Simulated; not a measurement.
Someone meant to run HF/6-31G on sulfolane (C4H8O2S), singlet, geometry from GFN2-xTB.

The input:
Input:
```yaml
crystal:
  periodic: [false, false, false]
  atoms:
    - {symbol: O, position_ang: [1.59952733, 0.87545052, -0.67687010]}
    - {symbol: S, position_ang: [0.60214094, 0.39875339, 0.24138734]}
    - {symbol: O, position_ang: [0.78650253, 0.70464053, 1.63338603]}
    - {symbol: C, position_ang: [-1.06639478, 0.92788654, -0.29957718]}
    - {symbol: C, position_ang: [-1.60702172, -0.31440064, -0.97277248]}
    - {symbol: C, position_ang: [-1.15076282, -1.51187602, -0.13277313]}
    - {symbol: C, position_ang: [0.35103521, -1.40161625, 0.01280255]}
    - {symbol: H, position_ang: [-1.61765612, 1.19700565, 0.59605374]}
    - {symbol: H, position_ang: [-0.96068093, 1.78115244, -0.95933744]}
    - {symbol: H, position_ang: [-2.69436558, -0.28881279, -1.05393113]}
    - {symbol: H, position_ang: [-1.18825946, -0.39722459, -1.97751409]}
    - {symbol: H, position_ang: [-1.44273338, -2.45088175, -0.60455652]}
    - {symbol: H, position_ang: [-1.61813355, -1.46124186, 0.85248222]}
    - {symbol: H, position_ang: [0.75341325, -1.91841049, 0.87624760]}
    - {symbol: H, position_ang: [0.88478642, -1.68233103, -0.88984786]}
basis:
  gaussian:
    orbitals: 6-31G
hamiltonian:
  xc: hf
accuracy: tight
```

What the program printed (banner, timings and long lists left out):

```
Error: YAML parse error: error: line 24 column 1: unknown variant `tight`, expected one of low, medium, high
  --> <input>:24:1
   |
22 | hamiltonian:
23 |   xc: hf
24 | accuracy: tight
   | ^ unknown variant `tight`, expected one of low, medium, high
```

Q: Diagnose this run.

A: accuracy has a value that isn't offered. The program stops before any SCF cycle: `Error: YAML parse error: error: line 24 column 1: unknown variant 'tight', expected one of low, medium, high`. Mend: low, medium or high.
```diff
   xc: hf
-accuracy: tight
```
The mended run converges to -702.92102 Eh.
